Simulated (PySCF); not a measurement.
# Finite-field polarisability of Po⁺ (polonium, charge +1)

[Xe] 4f14 5d10 6s2 6p3, high-spin 4S determinant. Computed with PySCF 2.14 in def2-TZVPPD with the def2 core potential (60 electrons) (7s6p4d2f, 59 functions), with a scalar-relativistic core potential. Frozen: 5s2 5p6 5d10. Energy changes in a uniform field (μhartree):

| axis | F (au) | HF | MP2 | CCSD | CCSD(T) |
| --- | --- | --- | --- | --- | --- |
| x | 0.0028 | -98.077 | -97.764 | -97.792 | -97.765 |
| x | 0.0056 | -392.415 | -391.161 | -391.273 | -391.168 |

Problem. Derive α along x at CCSD(T) from the two fields.

Solution. With ΔE = −αF²/2 − γF⁴/24, α = −(16 ΔE(F) − ΔE(2F))/(6F²) = 24.94 bohr³.

Problem. And the mean polarisability at each level?

Solution. HF 25.02, MP2 24.94, CCSD 24.94, CCSD(T) 24.94 bohr³.

Spin-orbit coupling is strong in this species (close to jj coupling), so the high-spin LS determinant is a model state, not a physical level.
